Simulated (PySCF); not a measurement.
## Cost of excited-state runs on `N#C/C=C/C[N+]#CCS`, [C$_{6}$H$_{7}$N$_{2}$S]+, charge +1

Bonds (- single, = double, # triple, : aromatic): N1#C2, C2-C3, C3=C4, C4-C5, C5-N6, N6#C7, C7-C8, C8-S9. C3 carries H10; C4 carries H11; C5 carries H12, H13; C8 carries H14, H15; S9 carries H16. Formal charges: N6 +1. Stereochemistry as in N#C/C=C/C[N+]#CCS.

Total charge +1.

PySCF with density fitting, on 1 thread of an Arm Neoverse V1, shared host. Command: `OMP_NUM_THREADS=1 python excited_run.py task.json out`

How long does each of these runs take, and how much memory?
- magnetisability and related constants, CAM-B3LYP/pcSseg-1; writes grids
- magnetisability and related constants, PW91/3-21G; guess vsap


| run | level | basis functions | wall time | peak memory (GiB) |
| --- | --- | --- | --- | --- |
| magnetisability and related constants | CAM-B3LYP/pcSseg-1 | 195 | 59 s | 1 |
| magnetisability and related constants | PW91/3-21G | 99 | 19 s | 0.55 |

Times from a shared host are rough.
